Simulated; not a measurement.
# Ligand exchange: C3H8AlF + C3H8S → C3H9AlS + C3H7F

Gas-phase species: C3H8AlF `C[CH2][Al]([CH3])[F]`, singlet; C3H8S (2-propanethiol) `CC(C)S`, singlet; C3H9AlS `C[CH2][Al]([CH3])[SH]`, singlet; C3H7F (2-fluoropropane) `CC(C)F`, singlet. The partners trade F for SH: Al–F and C–SH bonds give way to Al–SH and C–F.

Shapes, held fixed at every level: PBE0-D4/def2-TZVP. Flexible molecules stand in one conformer, not always the lowest. Programs: an electronic-structure code. Electronic energies: no zero-point or thermal term.

```tsv
level	kind	ΔE (kJ/mol)	less CCSD(T)/CBS estimate
PBE-D4/def2-TZVPP	GGA	+75.9	-13.2
wB97M-V/def2-TZVPP	range-separated hybrid	+81.4	-7.7
wB97X-V/def2-TZVPP	range-separated hybrid	+79.2	-9.9
B2PLYP/def2-TZVPP	double hybrid	+85.8	-3.3
CCSD(T)/def2-SVP	coupled cluster or CI	+84.1	-5.0
CCSD(T)/def2-TZVPP	coupled cluster or CI	+85.9	-3.2
CCSD(T)/CBS estimate	coupled cluster or CI	+89.1	0.0
```

The highest level, CCSD(T)/CBS estimate, gives ΔE = +89.1 kJ/mol; the levels span +75.9 to +89.1. The column of differences is taken from that level and isn't an error. No measured value is set beside it here. The CBS estimate extrapolates MP2 from def2-TZVPP and def2-QZVPP and adds CCSD(T) − MP2 in the triple-zeta set, cores frozen. CCSD(T)/CBS estimate lies outside the range of the other correlated levels here, so it shouldn't be taken on trust.

Cost: 31 timed runs behind this (inputs of 11 to 14 atoms) took 1.6 s to 4.1 min of wall time each (median 7 s), on 2 to 4 threads of Intel Xeon 6975P-C (where recorded). For example: PBE-D4/def2-TZVPP single point (4 runs), 1.6 to 2.9 s each; PBE0-D4/def2-TZVP vibrational analysis (3 runs), 93 s to 2.2 min each. Each time covers all that its run computed. Some hosts were shared, so the times are rough. The program was a development build.
